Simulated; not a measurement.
Program: an electronic-structure code.

Input file:

```yaml
crystal:
  periodic: [false, false, false]
  atoms:
    - { symbol: Hf, position_ang: [-0.358778, 0.092888, -0.119033] }
    - { symbol: O, position_ang: [-0.910573, -0.107159, 1.723273] }
    - { symbol: Si, position_ang: [-1.445663, -0.226414, 3.320526] }
    - { symbol: H, position_ang: [-2.818674, -0.834674, 3.332751] }
    - { symbol: H, position_ang: [-0.493922, -1.098544, 4.089203] }
    - { symbol: H, position_ang: [-1.486054, 1.14682, 3.927306] }
    - { symbol: F, position_ang: [1.556833, 0.181797, -0.226978] }
    - { symbol: F, position_ang: [-1.04888, 1.767802, -0.736819] }
    - { symbol: Cl, position_ang: [-1.254667, -1.642833, -1.466231] }
    - { symbol: P, position_ang: [1.736411, -3.42689, 1.321296] }
    - { symbol: H, position_ang: [0.681784, -3.41557, 0.337999] }
    - { symbol: H, position_ang: [2.343774, -2.236098, 0.783686] }
    - { symbol: H, position_ang: [0.951809, -2.678525, 2.271921] }
basis:
  gaussian: { orbitals: def2-SVP }
hamiltonian:
  xc: pbe
neb:
  order_check: false
  images: 5
  f_tol: 0.05
  max_iterations: 8
  final_atoms:
    - { symbol: Hf, position_ang: [0.17677744, -0.6056936, 0.0402775] }
    - { symbol: O, position_ang: [-1.00780355, -1.32532714, 1.90820123] }
    - { symbol: Si, position_ang: [-1.50280299, -0.3541632, 3.2708021] }
    - { symbol: H, position_ang: [-2.5161569, 0.65533301, 2.8367951] }
    - { symbol: H, position_ang: [-2.11768257, -1.33049198, 4.23048457] }
    - { symbol: H, position_ang: [-0.2652879, 0.25895658, 3.83193899] }
    - { symbol: F, position_ang: [0.97401623, 0.18737274, -1.50648966] }
    - { symbol: F, position_ang: [-0.25529442, 1.02012678, 1.00743683] }
    - { symbol: Cl, position_ang: [-1.30070422, -2.2117641, -0.97662879] }
    - { symbol: P, position_ang: [2.34814224, -1.64731297, 1.06103435] }
    - { symbol: H, position_ang: [1.66790493, -2.88770539, 1.35315822] }
    - { symbol: H, position_ang: [2.77562696, -2.09534299, -0.24250279] }
    - { symbol: H, position_ang: [-1.52333525, -2.14138776, 1.74439235] }
  initial_path: idpp
  optimiser: bfgs
```

Launched with:

```bash
$ dft run input.yaml --threads 4 --pin off --max-ram 5120MiB --backend cpu --events-out ev --progress --plain --runs-dir out
```

**Question.** What does the program answer?

**Answer.** The program refused the input.

```
Error: YAML parse error: error: line 41 column 14: unknown variant `bfgs`, expected one of quadratic_models, fire, lbfgs
  --> <input>:41:14
   |
39 |     - { symbol: H, position_ang: [-1.52333525, -2.14138776, 1.74439235] }
40 |   initial_path: idpp
41 |   optimiser: bfgs
   |              ^ unknown variant `bfgs`, expected one of quadratic_models, fire, lbfgs
```

Run time: the PBE/def2-SVP path search behind this (13 atoms in its input) lasted 0.03 s of wall time on 4 threads of AMD EPYC 7B13 (Zen 3). The host was shared with other jobs. The program was a development build.
